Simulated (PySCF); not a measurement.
Isomers of C8H9N, one GFN2-xTB conformer each. Single-point energies are computed at PBE0/pcSseg-1 (PySCF, gas phase, no added dispersion term), electronic only.

Question: Rank them by PBE0/pcSseg-1 energy, lowest first (kcal/mol).
A. `[cH:1]1[cH:2][c:3]([CH:4]2[CH2:5][CH2:6]2)[cH:7][cH:8][n:9]1` with C2–C3–C4–C5 -35°
B. `[CH2:1]=[C:2]([CH3:3])[c:4]1[cH:5][cH:6][cH:7][cH:8][n:9]1` with C1–C2–C4–C5 5°
C. `[CH2:1]=[CH:2][c:3]1[cH:4][n:5][cH:6][cH:7][c:8]1[CH3:9]` with C1–C2–C3–C4 -33°
D. `[CH2:1]=[C:2]([CH3:3])[c:4]1[cH:5][cH:6][n:7][cH:8][cH:9]1` with C1–C2–C4–C5 146°
E. `[CH2:1]=[N:2][C@@H:3]1[CH2:4][C:5]12[CH:6]=[CH:7][CH:8]=[CH:9]2` with C1–N2–C3–C4 -154°
F. `C=C1C[C@@](C)(C#N)C1=C`
G. `[H]/[N:2]=[CH:3]/[C@@H:4]1[C@H:5]2[C@H:6]([CH3:7])[C@:8]12[C:9]#[CH:10]` with N2–C3–C4–C5 -147°

Answer: B (0.0), C (1.9), D (2.1), A (6.3), F (41.6), E (44.8), G (89.1).

As drawn, the lowest has an aromatic ring and a C=C bond outside aromatic rings, which the highest lacks; the highest has a three-membered ring, a C≡C bond and a C=N bond, which the lowest lacks. Neighbours under 2.5 kcal/mol apart (C=C(C)c1ccccn1 and C=Cc1cnccc1C; C=Cc1cnccc1C and C=C(C)c1ccncc1) can change places with a better method, another conformer or zero-point energy. GFN2-xTB itself gives, in the same order: 2.2, 2.1, 2.8, 0.0, 42.4, 34.1, 84.7. GFN2-xTB puts c1cc(C2CC2)ccn1 lowest instead; measured from each level's own lowest isomer, the values differ by up to 10.7 kcal/mol (C=N[C@@H]1CC12C=CC=C2: 34.1 against 44.8).

Which frontier levels, dipoles and rotational constants go with these structures?

```tsv
SMILES	HOMO (eV, PBE0/pcSseg-1)	LUMO (eV)	dipole (D)	A, B, C (MHz)
C=C(C)c1ccccn1	-6.78	-1.23	1.74	3700, 1291, 963.6
C=Cc1cnccc1C	-6.94	-1.15	2.74	2547, 1596, 999.6
C=C(C)c1ccncc1	-7.21	-1.26	2.63	3750, 1211, 957.6
c1cc(C2CC2)ccn1	-7.24	-0.62	3.06	4466, 1119, 962.3
C=C1C[C@@](C)(C#N)C1=C	-7.13	-1.57	4.07	2489, 1300, 1234
C=N[C@@H]1CC12C=CC=C2	-6.19	-0.87	1.74	3524, 1194, 1088
[H]/N=C/[C@@H]1[C@H]2[C@H](C)[C@@]21C#C	-6.91	-0.41	2.30	2535, 1239, 887.8
```

Run times: 7 timed runs behind this (PBE0/pcSseg-1 NMR shielding; inputs of 18 atoms) took 16 to 83 s of wall time each (median 32 s), on one thread of Intel Xeon at 2.5 GHz (where recorded). Some hosts were shared, so the times are rough.
